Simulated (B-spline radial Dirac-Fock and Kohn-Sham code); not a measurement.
Level of theory: Dirac-Fock energy differences between relaxed states, corrected for Breit and QED terms; an atomic code on a B-spline grid. Free atoms and ions in their tabulated ground configurations, energies from the vacuum level.

Question: Order these levels by binding energy, lowest first.
A. Ho⁵⁺ 5p
B. Yb²⁺ 5p1/2
C. Pr⁵⁺ 5p1/2
D. Nb²⁺ 4s
E. Cu 3p3/2
F. Ta 5p3/2

Answer: F (42.55 eV), B (51.37 eV), E (83.12 eV), C (85.47 eV), D (88.06 eV), A (92.17 eV).

Question: Order these levels by binding energy, lowest first.
A. Mg⁺ 3s
B. U⁺ 5f
C. I 5p
D. Cd 4d3/2
E. Rg 7s
F. As⁺ 4p

Answer: C (10.27 eV), E (10.77 eV), B (14.07 eV), A (14.74 eV), D (16.82 eV), F (17.30 eV).

Question: Order these levels by binding energy, lowest first.
A. Md⁴⁺ 4p1/2
B. Pt⁵⁺ 3d3/2
C. Au⁶⁺ 3s
D. Gd³⁺ 3p3/2
E. Kr⁷⁺ 2s
F. Hf⁴⁺ 3s

Answer: D (1587.5 eV), A (1884.5 eV), E (2051.8 eV), B (2284.8 eV), F (2656.5 eV), C (3536.1 eV).

Values without a named source are computed, but for edge energies of neutral atoms, which are taken from tables.
